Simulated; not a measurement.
Ds I, configuration [Rn] 5f14 6d9 7s1 (a chosen configuration; the ground configuration is not known). Method: non-relativistic Kohn-Sham, PBEsol, spin-polarised, spherical densities, point nucleus; open shells are filled with parallel spins first (spin-orbit coupling, left out, can overturn this in heavy ions); relativity is left out, which matters for an element this heavy; computed with a radial shooting solver on a logarithmic mesh with Libxc functionals.

Unscreened Slater integrals over Kohn-Sham orbitals (cm^-1). They are taken over the spin-up orbitals. Empty in this configuration: 7p.

integral    value
F0(7s,7s)   54407
F0(7s,6d)   66292
G2(7s,6d)   12081
F0(7s,6p)   68792
G1(7s,6p)  3441.3
F0(7s,6s)   69260
G0(7s,6s)  2100.9
F0(7s,7p)   43738
G1(7s,7p)   25870
F0(6d,6d)  107400
F2(6d,6d)   56017
F4(6d,6d)   37137
F0(6d,6p)  122830
F2(6d,6p)   61571
G1(6d,6p)   73567
G3(6d,6p)   45899
F0(6d,6s)  126170
G2(6d,6s)   51836
F0(6d,7p)   48683
F2(6d,7p)   12248
G1(6d,7p)  5090.3
G3(6d,7p)  3901.0
F0(6p,6p)  148090
F2(6p,6p)   81201
F0(6p,6s)  154470
G1(6p,6s)  107320
F0(6p,7p)   49634
F2(6p,7p)  8013.7
G0(6p,7p)  1049.0
G2(6p,7p)  1431.3
F0(6s,6s)  161970
F0(6s,7p)   49825
G1(6s,7p)  1555.9
F0(7p,7p)   37653
F2(7p,7p)   19312

Derived for the open shells (J is the average intra-shell exchange parameter used in DFT+U). 6d: Racah B = F2/49 - 5 F4/441 = 722.1 cm^-1, C = 35 F4/441 = 2947 cm^-1, C/B = 4.08, F4/F2 = 0.663, J = (F2 + F4)/14 = 6654 cm^-1.

Time and hardware: the run behind this took 0.4 s of wall time on one thread (processor not recorded).
